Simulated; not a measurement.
The mendelevium ion Md+, 100 electrons, occupied as [Rn] 5f13 7s1. Calculated with a radial shooting solver on a logarithmic mesh with Libxc functionals: Dirac Kohn-Sham, PBEsol, spin-unpolarised, spherical densities, point nucleus; open shells fill j = l - 1/2 first.

Normalised radial functions P(r) = r R(r) (large component), r in bohr:

r,5d5/2,5f7/2,7p1/2
0.002518,0.0003,0.0000,0.0116
0.004135,0.0014,0.0000,0.0182
0.006736,0.0051,0.0000,0.0283
0.01097,0.0185,0.0003,0.0416
0.01788,0.0609,0.0017,0.0523
0.02912,0.1739,0.0089,0.0423
0.04744,0.3903,0.0404,-0.0100
0.07728,0.5587,0.1462,-0.0702
0.1259,0.1851,0.3734,-0.0137
0.2051,-0.6732,0.5417,0.0995
0.3341,-0.3346,0.1523,-0.0461
0.5443,1.1394,-0.7070,-0.1106
0.8867,1.0954,-1.0146,0.1897
1.444,0.2733,-0.6462,0.1233
2.353,0.0175,-0.2569,-0.3267
3.833,0.0002,-0.0665,-0.5427
6.245,0.0000,-0.0086,-0.3050
10.17,0.0000,-0.0003,-0.0511

5d5/2: eigenvalue -141.42 eV, 2 radial nodes at r = 0.140, 0.374 bohr, <r> = 0.742 bohr, 90 % of the charge inside 1.08 bohr. 5f7/2: eigenvalue -11.177 eV, 1 radial node at r = 0.367 bohr, <r> = 1.11 bohr, 90 % of the charge inside 1.81 bohr. 7p1/2 (empty): eigenvalue -6.001 eV, 5 radial nodes at r = 0.0442, 0.132, 0.304, 0.662, 1.67 bohr, <r> = 4.33 bohr, 90 % of the charge inside 6.37 bohr.

The calculation behind this took 0.24 s (wall time) on one thread (processor not recorded).
